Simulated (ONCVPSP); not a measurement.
Cutoff test, Er, ONCV

Er (Z = 68), optimised norm-conserving Vanderbilt (ONCV), made with ONCVPSP 4.0.1 (PW91, scalar-relativistic). Core [Kr] 4d10, reference 4f12 5s2 5p6 6s1.75 6p0.25. Waves: 5s+6s: rc 2.35 bohr, ncon 5, nbas 9, qcut 4.2 1/bohr, 2 projectors; 5p+6p: rc 2.15 bohr, ncon 4, nbas 7, qcut 6.7 1/bohr, 3 projectors, debl 3.2 Ha; d scattering state at 0.37 Ha: rc 1.75 bohr, ncon 3, nbas 8, qcut 6.4 1/bohr, 1 projector; 4f: rc 0.85 bohr, ncon 4, nbas 9, qcut 22.7 1/bohr, local. Local part: the f channel. Core correction: polynomial model core, fcfact 0.35.

In the d channel the program set the typed energies aside and used 0.050 Ha.

**Question.** For each optimised wave give the share of its norm inside rc, the residual kinetic energy above qcut (Ha) and the cutoffs (Ha) for errors of 10, 1, 0.1 and 0.01 mHa per electron.

**Answer.**

```
         wave  norm inside rc  residual KE  10 mHa  1 mHa  0.1 mHa     0.01 mHa
           5s           0.983      2.0e-04     3.3    4.6     18.5         40.4
           6s           0.095      2.2e-04     2.6    4.8     12.8         45.0
           5p           0.884      1.3e-07     6.0    7.8     14.7         18.1
           6p           0.021      8.4e-08     3.6    5.8      8.0         16.1
p projector 3           0.141      2.9e-05     7.4   16.6     20.7         28.4
d projector 1           0.317      1.5e-06     7.2   10.0     12.2         14.2
           4f           0.640      8.4e-05   172.5  200.7    237.9  not reached
```

The occupied waves need 201 Ha and 238 Ha for 1 and 0.1 mHa. Note: ghosts flagged at negative energy: s at -954.7 eV, s at -29.2 eV, p at -465.7 eV, d at -313.1 eV; no localised positive-energy state flagged. A true bound ghost makes a file unfit for plane-wave use. Tests left out (the all-electron energies of this program are off by 10 to 40 meV for near-neutral 4f atoms).

The ONCVPSP run behind this took 9.3 s of wall time on one thread (processor not recorded).
